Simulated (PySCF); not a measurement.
Caution: the highest occupied level lies above zero, a sign of self-interaction error and of too few diffuse functions. Caution: the restricted solution is unstable towards spin-unrestricted or complex orbitals, so a lower solution exists.

Cartesian coordinates (Å):
SMILES: [B-](C)[AlH2]
```xyz
8

C     -1.5542    -0.0883    -0.1559
B     -0.0601     0.0692     0.2557
Al     1.9162     0.1777     0.2944
H     -1.6428    -1.1666    -0.3719
H     -2.3063     0.1334     0.6132
H     -1.8476     0.4242    -1.0827
H      2.6727     1.5774     0.5914
H      2.8216    -1.1476     0.5015
```
Charge -1, spin multiplicity 1.

What is the computed HOMO and total energy (B3LYP-D3(BJ)/def2-TZVPD in PySCF 2.14.0)?


```json
{
 "HOMO": "1.01 eV",
 "total_energy": "-308.3945 Ha"
}
```
